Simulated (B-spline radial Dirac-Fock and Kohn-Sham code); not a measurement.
## Cf⁺: non-radiative channels of the 2p1/2 vacancy

System: californium as Cf⁺ in the configuration [Rn] 5f10 7s1.

Method: one-electron (LDA, Dirac) transition rates at Dirac-Fock energies. Computed with a radial atomic solver. Kinetic energies are configuration averages from the vacuum level; the two-hole energies are estimated from single-hole states.

```
transition  kinetic energy (eV)  width (meV)  share (%)
   L2-L3M4                557.0         1330       23.6
   L2-L3M5                807.4          290        5.1
   L2-L3N2               3500.7          265        4.7
   L2-L3N3               3843.2         50.4        0.9
   L2-L3N4               4141.5          271        4.8
   L2-L3N5               4204.9         62.6        1.1
   L2-L3O2               4822.3         62.1        1.1
   L2-L3O4               5028.0         56.2        1.0
   L2-M1M2              11886.3          158        2.8
   L2-M2M2              12275.7          155        2.8
   L2-M2M3              13523.3          361        6.4
   L2-M2M4              14163.3          156        2.8
   L2-M2M5              14389.7          219        3.9
   L2-M3M4              15389.5          179        3.2
   L2-M4M4              16017.3          123        2.2
   L2-M4M5              16254.6          491        8.7
   L2-M2N1              16870.8         44.0        0.8
   L2-M2N2              17063.7         68.8        1.2
   L2-M2N3              17399.6         94.4        1.7
   L2-M2N5              17760.3         56.6        1.0
   L2-M3N2              18289.6         62.6        1.1
   L2-M4N4              19568.8         52.2        0.9
   L2-M4N5              19628.1          116        2.1
   L2-M5N4              19803.8         84.8        1.5
```

Coster-Kronig rates are the weakest part of this model and often come out 1.5 to 2.5 times too large. The listed channels hold 85 % of the non-radiative rate. Summed by principal shells, of 5.64 eV in all: LMM 34.1 %, LLM 28.7 %, LMN 15.4 %, LLN 12.5 %, LMO 3.4 %, LLO 2.7 %.
